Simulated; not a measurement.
These are the eigenvalues of the occupied orbitals of an atom or ion with whole-number occupations (hartree). All-electron calculation, scalar-relativistic Kohn-Sham, RPBE, spin-polarised, spherical densities, finite nucleus; Fermi nuclear charge, rms radius of each element as measured or else 0.836 A^(1/3) + 0.57 fm. Program: a radial shooting solver on a logarithmic mesh with Libxc functionals.

orbital  eigenvalue
1s up     -3623.002
1s down   -3623.000
2s up     -660.7868
2s down   -660.7802
2p up     -560.7107
2p down   -560.7043
3s up     -162.9509
3s down   -162.9471
3p up     -134.6371
3p down   -134.6329
3d up     -107.4584
3d down   -107.4526
4s up     -39.73431
4s down   -39.72676
4p up     -30.45852
4p down   -30.45123
4d up     -20.25139
4d down   -20.24294
4f up      -9.12625
4f down    -9.11646
5s up      -8.54463
5s down    -8.51006
5p up      -5.82315
5p down    -5.78463
5d up      -2.78928
5d down    -2.74429
6s up      -1.73092
6s down    -1.66014
6p up      -1.11065
6p down    -1.03602
7s up      -0.51275

Which element is it, and in what charge state? The configuration may be excited. Open shells, if any, are filled with parallel spins first.

Answer. Z = 86, radon, charge +2: Rn2+ in [Xe] 4f14 5d9 6s2 6p4 7s1. The list shows which subshells hold electrons but not how many an open one holds; the 1s level, -3623 hartree, gives Z - s = 85.1 by -(Z - s)^2/2, which with screening and relativity narrows Z to a few neighbours, and the depths of the outer levels then fix element, charge and occupations together.

Cost: the calculation behind this needed 0.33 s of wall time on one thread (processor not recorded).
